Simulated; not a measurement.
The numbers below are computed, except where a source is named.
Task: Level of theory: scalar-relativistic Kohn-Sham, LB94 model potential, spin-polarised, spherical densities, finite nucleus; open shells are filled with parallel spins first (spin-orbit coupling, left out, can overturn this in heavy ions); Fermi nuclear charge, rms radius of each element as measured or else 0.836 A^(1/3) + 0.57 fm (a radial shooting solver on a logarithmic mesh with Libxc functionals). Response by self-consistent Sternheimer equations with the Hartree and adiabatic LDA kernel, the relativistic mass of each level held fixed and spin-orbit coupling left out. For heavy and open-shell atoms this level of theory can miss by tens of per cent. Estimate the static dipole polarisabilities of Ag ([Kr] 4d10 5s1) and Lr3+ ([Rn] 5f14) and the C6 coefficients of the three pairs.

Result: alpha = 33.34 and 5.795 bohr^3; C6 = 244.7 (Ag-Ag), 81.77 (Ag-Lr3+), 39.63 (Lr3+-Lr3+) hartree bohr^6.

Cost: of two timed runs behind this, the shorter took 1.4 s of wall time and the longer 2.2 s, on one thread (processor not recorded).
